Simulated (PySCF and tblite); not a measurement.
Values are calculated unless marked as measured or tabulated.
C9H10O2, numbered as in [CH3:1][O:2][c:3]1[cH:4][cH:5][c:6]([C:7]([CH3:8])=[O:9])[cH:10][cH:11]1.

The ensemble was built from 90 distance-geometry starts (ETKDG and KDG, MMFF94s, GFN2-xTB) and rests on GFN2-xTB geometries. Energies: PBE0-D3(BJ)/def2-SVP (IEF-PCM, chloroform), with GFN2-xTB thermal terms (modes under about 100 cm⁻¹ blended into free rotors). Symmetry numbers and mirror images are counted. Conformers within 3 kcal/mol (GFN2-xTB free energy) were kept, 5 at most. Programs: PySCF with density fitting and tblite.

Rotational constants are equilibrium values for the commonest isotopes; dipoles come from the energy level named and are polarised by its solvent model.

Torsions listed: C1–O2–C3–C4, C5–C6–C7–O9.

```json
{"conformer": "1", "shape": "0°, 180°", "symmetry": "Cs"}
{"conformer": "2", "shape": "180°, 180°", "symmetry": "Cs"}
```

**Question.** Give the rotational constants and dipole components.

**Answer.** 
```csv
conformer,A (MHz),B (MHz),C (MHz),abs μa (D),abs μb (D),abs μc (D),κ,Ic−Ia−Ib (u Å²)
1,3330,576,494,3.98,4.20,0.00,-0.94,-6.4
2,3366,575,494,3.52,1.59,0.00,-0.94,-6.4
```


Conformer gaps in def2-SVP on xTB geometries can be 2 kcal/mol too large for S=O, P=O and other polar bonds.

Timing: the run behind this (21 atoms in its input) took 4.6 min of wall time on one thread of Arm Neoverse V2. The host was shared with other jobs, which can slow a run.
